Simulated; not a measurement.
Basis sets compared for Be(SMe)2 (C₂H₆BeS₂). The state is a singlet with charge 0. Geometry PBE-D4/def2-SVP. The program on 2 threads of Arm Neoverse V2 on a shared host; times are rough, and most runs start from earlier orbitals.

```xyz
11

Be    0.742    0.218    0.692
S    -0.416   -0.307    2.110
C    -1.094   -1.905    1.469
H    -1.486   -1.805    0.440
H    -1.928   -2.188    2.139
H    -0.326   -2.700    1.502
S     1.910    0.747   -0.716
C     0.803    1.820   -1.740
H    -0.157    1.322   -1.972
H     1.338    2.014   -2.689
H     0.613    2.785   -1.235
```

Binding counts from free atoms (Be singlet, S triplet, C triplet, H doublet) in the same basis, without a counterpoise term.

| level | functions | energy (Eh) | HOMO (eV) | LUMO (eV) | binding per atom (eV) | wall time |
| --- | --- | --- | --- | --- | --- | --- |
| PBE-D4/def2-SVP | 103 | -890.2140 | -5.85 | -1.41 | 3.73 | 1.3 s |
| PBE-D4/def2-TZVP | 191 | -890.5975 | -5.88 | -1.53 | 3.72 | 2.6 s |
| r2SCAN-D4/def2-TZVP | 191 | -890.9652 | -6.12 | -1.22 | 3.67 | 5.5 s |
| PBE0-D4/def2-SVP | 103 | -890.3034 | -7.05 | -0.61 | 3.68 | 1.9 s |
| PBE0-D4/def2-TZVP (with forces) | 191 | -890.6823 | -7.05 | -0.69 | 3.67 | 5.5 s |

(1) Estimate the rows for PBE-D4/def2-TZVPD, r2SCAN-D4/def2-TZVPD, PBE0-D4/def2-TZVPD.

Results:

(1) 
| level | functions | energy (Eh) | HOMO (eV) | LUMO (eV) | binding per atom (eV) | wall time |
| --- | --- | --- | --- | --- | --- | --- |
| PBE-D4/def2-TZVPD | 242 | -890.5999 | -5.94 | -1.64 | 3.72 | 4.2 s |
| r2SCAN-D4/def2-TZVPD | 242 | -890.9667 | -6.16 | -1.30 | 3.67 | 8 s |
| PBE0-D4/def2-TZVPD | 242 | -890.6841 | -7.09 | -0.83 | 3.67 | 5.5 s |
